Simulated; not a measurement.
The input for the silylene HSiF in its triplet state, which is an excited state (the ground state is a singlet):
Input:
```yaml
crystal:
  periodic: [false, false, false]
  atoms:
    - {symbol: Si, position_ang: [-0.27501764, -0.36212192, 0.39020993]}
    - {symbol: H, position_ang: [-0.98090129, -1.29162124, -0.45498644]}
    - {symbol: F, position_ang: [0.53679425, 0.70681423, -0.55643917]}
basis:
  gaussian:
    orbitals: def2-SVPD
magnetization: {spin_polarized: true, initial_magnetization: 2}
correlation: {method: mp2, electrons: outside_noble_gas}
accuracy: high
```

### Question
What number of basis functions does the program with MP2/def2-SVPD give?

### Answer
55

### Question
Give the SCF-reference <S^2> at the level MP2/def2-SVPD.

### Answer
2.004

### Question
What is the computed MP2 correlation energy (MP2/def2-SVPD)?

### Answer
-0.2629 Eh

### Question
What is the computed total energy (MP2/def2-SVPD)?

### Answer
-389.0119 Eh
